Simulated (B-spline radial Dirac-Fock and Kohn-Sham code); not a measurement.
# What relativity does to the binding energies of Cf⁶⁺

System: Cf⁶⁺ in the configuration 1s2 2s2 2p6 3s2 3p6 3d10 4s2 4p6 4d10 4f14 5s2 5p6 5d10 5f6 6s2 6p6.

Both columns are ΔSCF binding energies of the configuration average from a B-spline atomic structure program: non-relativistic Hartree-Fock with a point nucleus, and Dirac-Fock with a finite nucleus and the Coulomb interaction alone, averaged over the two j levels with weights 2j+1.

| shell | Hartree-Fock (eV) | Dirac-Fock (eV) | shift (eV) | shift (%) |
| --- | --- | --- | --- | --- |
| 1s | 115281.2 | 135953.3 | +20672.08 | +17.93 |
| 2s | 20475.7 | 26250.1 | +5774.46 | +28.20 |
| 2p | 19828.7 | 21830.3 | +2001.66 | +10.09 |
| 3s | 5396.5 | 6896.7 | +1500.20 | +27.80 |
| 3p | 5076.6 | 5654.1 | +577.45 | +11.37 |
| 3d | 4485.1 | 4451.8 | -33.28 | -0.74 |
| 4s | 1509.2 | 1927.2 | +418.01 | +27.70 |
| 4p | 1357.0 | 1511.1 | +154.05 | +11.35 |
| 4d | 1074.3 | 1060.1 | -14.22 | -1.32 |
| 4f | 679.0 | 627.4 | -51.56 | -7.59 |
| 5s | 414.1 | 520.7 | +106.61 | +25.75 |
| 5p | 350.1 | 383.8 | +33.72 | +9.63 |
| 5d | 235.0 | 226.7 | -8.36 | -3.56 |
| 5f | 103.2 | 91.29 | -11.87 | -11.50 |
| 6s | 121.2 | 144.5 | +23.33 | +19.25 |
| 6p | 98.08 | 104.0 | +5.88 | +6.00 |

Relativity binds 1s, 2s, 2p, 3s, 3p, 4s, 4p, 5s, 5p, 6s, 6p more strongly, among those listed most of all 2s in relative terms, and 3d, 4d, 4f, 5d, 5f more weakly, because the contracted s and p shells screen the nucleus better.

Values without a named source are computed, but for edge energies of neutral atoms, which are taken from tables.
